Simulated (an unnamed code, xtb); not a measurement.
One start relaxed at several levels (xtb for GFN2-xTB, else the unnamed code in def2-TZVP with def2 ECPs; the unnamed code runs unrestricted): InI2, start shape: linear.

```xyz
3

In     0.0000     0.0000     0.0000
I      0.9096     1.9282     2.0295
I     -0.9096    -1.9282    -2.0295
```
Charge 0, spin multiplicity 2.

The start has about D∞h symmetry, which a relaxation tends to keep; saddle points are then followed down their imaginary modes, and whether a run stops on one can hang on numerical noise. Bonds are judged by distance (1.2 times the sum of covalent radii, 1.32 for bridging hydrogen, 1.5 where pieces are held stiffly; atoms across a flat four-ring of two O, N, S or halogen bridges, and doubly bridged s-block atoms, are not joined).

The multiplicity alone is fixed; the levels may sit in different spatial states.

```json
[
 {"level": "GFN2-xTB", "first stationary point": "not proven a minimum (small imaginary modes left: 13i, 13i cm⁻¹)", "lowering from it (kcal/mol)": "0.0", "final structure": "same bonds, linear", "point group": "D∞h", "I–In bonds (Å)": "2.909", "lowest mode (cm⁻¹)": "13i", "rough cost (core-s, shared machine)": "-"},
 {"level": "PBE-D3(BJ)", "first stationary point": "saddle of order 2, 40i, 40i cm⁻¹", "lowering from it (kcal/mol)": "4.3", "final structure": "same bonds, bent, 124°", "point group": "C2v", "I–In bonds (Å)": "2.753", "lowest mode (cm⁻¹)": "36", "rough cost (core-s, shared machine)": "200"}
]
```

Spin–orbit coupling is left out, which matters for heavy atoms.
GFN2-xTB: Another start of this set ends 2.01 kcal/mol lower at this level (bent, 118°; that end against this one: I–In 2.83 against 2.91 Å; sorted bond angles differing by up to 62°, perhaps another electronic state; C2v).
GFN2-xTB: This xTB method has no spin polarisation; the multiplicity only sets the occupations.
PBE-D3(BJ): At the end point <S²> = 0.75.
